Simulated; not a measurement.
Species: N VI. Configuration: [He]. Method: scalar-relativistic Kohn-Sham, exchange-only LDA, spin-unpolarised, spherical densities, finite nucleus; Fermi nuclear charge, rms radius 2.5582 fm; computed with a radial shooting solver on a logarithmic mesh with Libxc functionals.

Unscreened Slater integrals over Kohn-Sham orbitals (cm^-1). Empty in this configuration: 2s.

\begin{tabular}{lr}
integral & value \\ \hline
F0(1s,1s) & 904330 \\
F0(1s,2s) & 274110 \\
G0(1s,2s) & 26134 \\
F0(2s,2s) & 195520 \\
\end{tabular}

Timing: the calculation behind this took 0.17 s of wall time on one thread (processor not recorded).
